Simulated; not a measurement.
The numbers below are computed, except where a source is named.
All-electron atom: Dy I in [Xe] 4f10 6s2 (the NIST ground configuration).

Code: a radial shooting solver on a logarithmic mesh with Libxc functionals. Model: scalar-relativistic Kohn-Sham, Wu-Cohen GGA, spin-unpolarised, spherical densities, finite nucleus; Fermi nuclear charge, rms radius 5.2218 fm.

Energy parts (hartree):
part                       energy
total                 -12155.1824
kinetic                13111.0069
electron-nucleus      -29745.5537
Hartree                 4741.3465
exchange-correlation    -261.9820

Orbitals (lengths in bohr, moments of r in powers of bohr; <r^-3> diverges for s and p1/2):
orbital  occ.  eigenvalue (hartree)  <r^-3>
1s          2             -1971.431       -
2s          2             -328.2992       -
2p          6             -291.3721   12810
3s          2             -73.07016       -
3p          6             -61.72935    2724
3d         10             -47.12258   364.7
4s          2             -14.44572       -
4p          6             -10.71095   610.9
4d         10              -5.62109   68.40
5s          2              -1.79833       -
5p          6              -0.93236   76.49
6s          2              -0.13841       -
4f         10              -0.11547   8.971

The highest occupied level is 4f at -3.142 eV. The density falls to 0.001 e/bohr^3 at r = 5.16 bohr.

Time and hardware: the calculation behind this took 0.23 s of wall time on one thread of Intel Xeon Platinum 8259CL. The host was shared with other jobs, which can slow a run.
